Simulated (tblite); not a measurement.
**Question.** What does the GFN2-xTB structure of `C=C1[Si@@H](O)[C@@H]([SiH3])C[S@]1=O` look like in three dimensions?

**Answer.** 
Z-matrix in Å and degrees, rows numbered from 1:
```
C 
C   1  1.3194
Si  2  1.8986  1  131.49
O   3  1.6191  2  114.28  1    57.82
C   3  1.8919  2   94.42  1  -179.03
Si  5  1.9325  3  111.61  2   -87.13
C   5  1.5139  3  105.00  2    31.96
S   2  1.8120  1  119.18  3   176.01
O   8  1.4892  2  103.32  1  -106.68
H   1  1.0788  2  121.09  3     1.48
H   1  1.0802  2  122.71  3  -178.33
H   3  1.4582  2  110.66  1   -57.54
H   4  0.9556  3  120.56  2    67.98
H   5  1.0897  3  113.17  2   150.63
H   6  1.4573  5  111.66  3   149.00
H   6  1.4892  5  100.06  3  -101.31
H   6  1.4635  5  117.02  3     7.55
H   7  1.0909  5  114.38  3    58.71
H   7  1.0900  5  113.08  3  -174.81
```

Si6 and O9 aren't drawn bonded (4 bonds apart) but lie 2.33 Å from each other; Cordero's covalent radii sum to 1.77 Å. S8 (sulfinyl sulfur) is pyramidal (angles 103.3°, 101.1° and 92.7°, sum 297.1°, 0.80 Å off the plane of its three neighbours). Si6 (SiH3 silicon) is distorted tetrahedral (angles from 100.1° to 118.7°). Of the pairs four or more bonds apart, those above aside, O9···H17 is among the closest relative to their van der Waals radii: 2.41 Å, 89 % of the sum of Bondi's values.

Structure optimised with GFN2-xTB, isolated species.

Point group: C1 (no symmetry element, even within 0.4 Å). Its GFN2-xTB frequencies are all real (lowest 38 cm⁻¹). The numbers are those of one conformer (C2–Si3–O4–H 68°, C1–C2–Si3–O4 58°, C2–Si3–C5–Si6 -87°, Si3–C5–C7–S8 -58°, C5–C7–S8–O9 -48°).

Hardware: one thread of an Intel Xeon at 2.70 GHz, shared host. Cost: 2.9 s. That covers the optimisation of the geometry.

All values are computed, not measured.
